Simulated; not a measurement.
The numbers below are computed, except where a source is named.
Kinetic energies: the exact non-interacting value of the Kohn-Sham orbitals and orbital-free approximations, as 100 (|E| - |E exact|)/|E exact|, negative where the magnitude is too small. Species: Mn2+ [Ar] 3d5; C3+ [He] 2s1; Ca+ [Ar] 4s1. Level of theory: non-relativistic Kohn-Sham, PBE, spin-polarised, spherical densities, point nucleus (a radial shooting solver on a logarithmic mesh with Libxc functionals). Every spin shell is full or empty, so the densities are truly spherical. Functionals are evaluated on that one density, not self-consistently.

exact (hartree): Mn2+ 1149.01; C3+ 34.6755; Ca+ 676.466
Thomas-Fermi: Mn2+ -6.62; C3+ -9.94; Ca+ -6.94
von Weizsacker: Mn2+ -47.23; C3+ -5.49; Ca+ -43.31
TF + vW/9: Mn2+ -0.76; C3+ +0.56; Ca+ -0.64
TF + vW/5: Mn2+ +3.94; C3+ +8.96; Ca+ +4.40
LC94: Mn2+ -0.01; C3+ +0.37; Ca+ +0.09
revAPBEK: Mn2+ +0.37; C3+ +1.15; Ca+ +0.52
Perdew 92: Mn2+ -0.74; C3+ +0.58; Ca+ -0.63
Thakkar: Mn2+ -0.38; C3+ +0.58; Ca+ -0.20
LKT: Mn2+ +25.50; C3+ +55.87; Ca+ +27.96
PG1: Mn2+ +20.34; C3+ +48.54; Ca+ +22.46
DePristo-Kress: Mn2+ -0.08; C3+ -0.11; Ca+ +0.02
Ernzerhof: Mn2+ -0.30; C3+ +3.34; Ca+ -0.11

Time and hardware: 3 timed runs behind this took 0.07 to 0.14 s of wall time each, on one thread (processor not recorded).
